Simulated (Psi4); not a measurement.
Psi4 was given this input:
```
memory 2 GB

molecule {
0 1
  C     2.31099308    0.42947687   -0.10128155
  C     0.80676931    0.65277486   -0.11329295
  O     0.18012005   -0.51769505    0.36600134
  C    -1.20070496   -0.39678232    0.60942448
  C    -2.05442706   -0.30045813   -0.65468708
  H     2.64565363    0.21459523    0.90971363
  H     2.56088994   -0.41747000   -0.73389738
  H     2.82210012    1.31514652   -0.46862766
  H     0.54182713    1.50676941    0.53119730
  H     0.47267038    0.88141791   -1.13611301
  H    -1.39403805    0.47580067    1.25400926
  H    -1.46353949   -1.30328974    1.16144758
  H    -3.10574212   -0.36144243   -0.38710070
  H    -1.81234563   -1.12013823   -1.32655824
  H    -1.88421869    0.64010331   -1.17305903
}

set basis sto-3g
set puream true

energy('ccsd(t)')
print_variables()
```

### Question
What coupled-cluster correlation energy (without the perturbative part) does CCSD(T)/STO-3G run with Psi4 1.11 give?

### Answer
-0.3202 Eh

### Question
What is the computed number of basis functions (CCSD(T)/STO-3G)?

### Answer
35

### Question
What is the computed MP2 correlation energy (CCSD(T)/STO-3G)?

### Answer
-0.2418 Eh

### Question
Predict the nuclear repulsion energy from CCSD(T)/STO-3G.

### Answer
191.9298 Eh

### Question
Predict the total energy from CCSD(T)/STO-3G.

### Answer
-229.6188 Eh
